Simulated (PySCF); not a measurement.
**`C#C[C@H](Br)[C@H](F)C=C`, C6H6BrF**

Geometry (Å), atoms numbered from 1 in this order:
```xyz
14

C     3.2240   -0.4721    0.9037
C     2.1841   -0.0817    0.4576
C     0.9134    0.3924   -0.0226
Br    0.5153    2.1519    0.7869
C    -0.2303   -0.5752    0.3344
F     0.0907   -1.7992   -0.2236
C    -1.5462   -0.1131   -0.2125
C    -2.5006    0.4179    0.5268
H     4.1444   -0.8215    1.2652
H     0.9431    0.5623   -1.1027
H    -0.2683   -0.7269    1.4207
H    -1.6539   -0.2394   -1.2811
H    -2.3923    0.5444    1.5915
H    -3.4241    0.7597    0.0937
```

Level of theory: TDDFT wB97X-D/aug-cc-pVDZ circular dichroism and optical rotation, one conformer, gas phase (PySCF). Geometry: GFN2-xTB.

The molecule is flexible and this is one conformer; a measurement averages over conformers. The calculation is non-relativistic, which matters for the atoms heavier than Zn.

Task: Draw the ECD and absorption spectra from the lowest 16 states, each a Gaussian of half-width 0.3 eV at 1/e height.

Result: 
| E (eV) | λ (nm) | Δε (L mol⁻¹ cm⁻¹) | ε (L mol⁻¹ cm⁻¹) |
| --- | --- | --- | --- |
| 4.94 | 251 | +0.16 | 75.6 |
| 5.04 | 246 | +0.44 | 206 |
| 5.14 | 241 | +0.95 | 448 |
| 5.24 | 237 | +1.65 | 782 |
| 5.34 | 232 | +2.31 | 1100 |
| 5.44 | 228 | +2.63 | 1230 |
| 5.54 | 224 | +2.47 | 1130 |
| 5.64 | 220 | +2.02 | 859 |
| 5.74 | 216 | +1.51 | 595 |
| 5.84 | 212 | +1.04 | 491 |
| 5.94 | 209 | +0.46 | 656 |
| 6.04 | 205 | -0.39 | 1150 |
| 6.14 | 202 | -1.55 | 1920 |
| 6.24 | 199 | -2.91 | 2700 |
| 6.34 | 196 | -4.22 | 3170 |
| 6.44 | 193 | -5.00 | 3190 |
| 6.54 | 190 | -4.10 | 3050 |
| 6.64 | 187 | +0.44 | 3340 |
| 6.74 | 184 | +10.24 | 4510 |
| 6.84 | 181 | +24.07 | 6520 |
| 6.94 | 179 | +36.22 | 8760 |
| 7.04 | 176 | +38.37 | 10500 |
| 7.14 | 174 | +24.92 | 11500 |
| 7.24 | 171 | -2.65 | 12400 |
| 7.34 | 169 | -36.19 | 13900 |
| 7.44 | 167 | -64.96 | 16400 |
| 7.54 | 164 | -79.87 | 19600 |
| 7.64 | 162 | -76.49 | 22400 |

Δε uses R in velocity form, ε uses f in length form. Only the states computed contribute, so the short-wavelength end is incomplete.

Time and hardware: the PySCF run behind this (14 atoms in its input) took 3.1 min of wall time on one thread of Arm Neoverse V1, with a peak memory of 1.2 GiB. The host was shared with other jobs, which can slow a run.
